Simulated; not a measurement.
Values are calculated unless marked as measured or tabulated.
Ga2+, 29 electrons, occupied as [Ar] 3d10 4s1.

Code: a radial shooting solver on a logarithmic mesh with Libxc functionals. Model: Dirac Kohn-Sham, PBE, spin-unpolarised, spherical densities, finite nucleus; Fermi nuclear charge, rms radius 3.9973 fm.

Energy parts (hartree):
total: -1943.02252
kinetic: 1981.62532
electron-nucleus: -4666.94871
Hartree: 817.37850
exchange-correlation: -75.07763

Orbitals (lengths in bohr, moments of r in powers of bohr; r(max) is where P^2 peaks):
orbital  occ.  eigenvalue (hartree)       <r^4>      <r>   r(max)   <1/r>
1s1/2       2             -376.5889  0.00002599  0.04860  0.03178   31.30
2s1/2       2             -47.11427    0.005432   0.2176   0.1825   6.885
2p1/2       2             -41.79276    0.003843   0.1883   0.1445   6.844
2p3/2       4             -40.77632    0.004087   0.1918   0.1474   6.669
3s1/2       2              -6.18896      0.3910   0.6518   0.5647   2.191
3p1/2       2              -4.46898      0.4974   0.6719   0.5616   2.061
3p3/2       4              -4.33585      0.5301   0.6826   0.5699   2.019
3d3/2       4              -1.45649       1.684   0.7946   0.5318   1.667
3d5/2       6              -1.43936       1.736   0.8004   0.5348   1.655
4s1/2       1              -0.95794       37.94    2.077    1.778  0.6289
4p1/2       0              -0.65772       82.13    2.498    2.107  0.5154
4p3/2       0              -0.64899       85.87    2.528    2.136  0.5085

The highest occupied level is 4s1/2 at -26.067 eV. Summed over all electrons, <r^2> = 17.79 bohr^2, which gives a Langevin (diamagnetic) susceptibility term of -14.1 x 10^-6 cm^3/mol.

The run behind this took 0.13 s of wall time on one thread (processor not recorded).
